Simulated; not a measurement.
The numbers below are computed, except where a source is named.
All-electron atom: Fm25+ in [Xe] 4f14 5d7. Level of theory: scalar-relativistic Kohn-Sham, SCAN, spin-polarised, spherical densities, finite nucleus; open shells are filled with parallel spins first (spin-orbit coupling, left out, can overturn this in heavy ions); meta-GGA in the generalised Kohn-Sham scheme; Fermi nuclear charge, rms radius 5.89 fm (estimated from 0.836 A^(1/3) + 0.57 fm) (a radial shooting solver on a logarithmic mesh with Libxc functionals). Some entries of the table are withheld. Estimate them.

orbital  occ.  eigenvalue (hartree)  <r^2> (bohr^2)  r(max) (bohr)
1s up       1             -5268.047       0.0002050       0.006917
1s down     1             -5268.045       0.0002050       0.006917
2s up       1             -1038.612        0.003024        0.04222
2s down     1             -1038.585        0.003024        0.04222
2p up       3             -839.3425        0.002844        0.03707
2p down     3             -839.3146        0.002844        0.03707
3s up       1             -287.1543         0.01939         0.1202
3s down     1             -287.1405         0.01938         0.1202
3p up       3             -232.6903         0.02157         0.1251
3p down     3             -232.6729         0.02157         0.1251
3d up       5             -191.3101         0.01813         0.1029
3d down     5             -191.2818         0.01813         0.1029
4s up       1             -93.71413         0.08741         0.2664
4s down     1             -93.66797         0.08743         0.2665
4p up       3             -75.85183          0.1042         0.2884
4p down     3             -75.81299          0.1041         0.2885
4d up       5             -59.96020          0.1122         0.2905
4d down     5             -59.91312          0.1121         0.2906
4f up       7             -44.02384          0.1047         0.2480
4f down     7             -43.97340          0.1045         0.2481
5s up       1                   (1)          0.3384         0.5361
5s down     1                   (2)          0.3372         0.5348
5p up       3             -32.16750          0.4145         0.5932
5p down     3             -31.93490          0.4138         0.5925
5d up       5             -26.17393          0.4972         0.6434
5d down     2             -25.94455          0.4976         0.6420

Answer. 
(1) 5s up eigenvalue (hartree): -38.24925
(2) 5s down eigenvalue (hartree): -38.03657

Run time: the calculation behind this needed 0.26 s on one thread (processor not recorded).
